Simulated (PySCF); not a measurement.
Ga(AsH2)(F)2 (AsF2GaH2), SMILES [AsH2][Ga]([F])[F]. Heavy atoms are numbered as in [Ga:1]([AsH2:2])([F:5])[F:6]. Hydrogens are named by the atom that carries them.

The structure is a stationary point at r2SCAN-D4/def2-SVP. The structure was generated by enumeration; whether it is a known compound was not checked.

All values below come from M06-2X/def2-TZVP in PySCF.

Atomic charges (e), one atom of each kind:

```tsv
atom	Löwdin	meta-Löwdin	IAO
Ga1	0.04	1.07	(withheld)
As2 (AsH2)	0.20	-0.06	(withheld)
H on As2	0.02	0.02	(withheld)
F5	-0.14	-0.52	(withheld)
```

**Question.** Some entries are withheld; supply them. (An estimate is asked for; the answer gives what the named calculation found.)

**Answer.** 
- Ga1, IAO: 1.15
- As2 (AsH2), IAO: -0.03
- H on As2, IAO: 0.00
- F5, IAO: -0.56
